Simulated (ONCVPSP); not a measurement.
americium (Am): ONCV pseudisation with LDA (Perdew-Wang 92), scalar-relativistic reference atom.

```
Element                 : Am
Generator               : ONCVPSP 4.0.1
Type                    : optimised norm-conserving Vanderbilt (ONCV)
Functional              : LDA (Perdew-Wang 92)
Relativity              : scalar-relativistic
Frozen core             : [Xe] 4f14 5d10 5f6
Valence charge          : 11
Reference configuration : 6s2 6p6 6d1 7s2
Partial waves           : 6s+7s: rc 2.20 bohr, ncon 4, nbas 8, qcut 6.8 1/bohr, 3 projectors, debl 3.8 Ha; 6p: rc 2.40 bohr, ncon 3, nbas 6, qcut 6.7 1/bohr, 2 projectors, debl 3.6 Ha; 6d: rc 4.00 bohr, ncon 5, nbas 9, qcut 3.9 1/bohr, 2 projectors, debl 3.7 Ha
Local potential         : polynomial inside 1.95 bohr (lpopt 4, dvloc0 0 Ha)
Core correction         : polynomial model core, fcfact 0.2
```

All-electron outer shells of the reference configuration (LDA (PZ), scalar-relativistic, ld1.x):

```
shell  level (eV)  outermost node (bohr)  outermost maximum (bohr)
   6s      -54.25                   0.73                      1.26
   6p      -25.48                   0.83                      1.50
   5f       -6.12                   0.41                      0.95
   7s       -4.63                   1.64                      3.27
   6d       -2.27                   1.00                      2.30
```

Calculated quality:

| Item | Value |
| --- | --- |
| Cutoffs needed | 14 Ha and 17 Ha (the cutoffs (Ha) at which the residual kinetic energy of the hardest occupied pseudo-wave falls to 1 and 0.1 mHa per electron) |
| Ghost test | no bound ghost flagged; GHOST(+) flagged for d at 237.7 eV, s at 386.3 eV |
| Configuration tests | 1 of 4 tests not solved or not reliable |
| rms error of d²Exc/dni dnj | 7.50 mHa without and 4.97 mHa with the model core |

Generation and tests took about 5.9 s on one core of a shared server CPU.
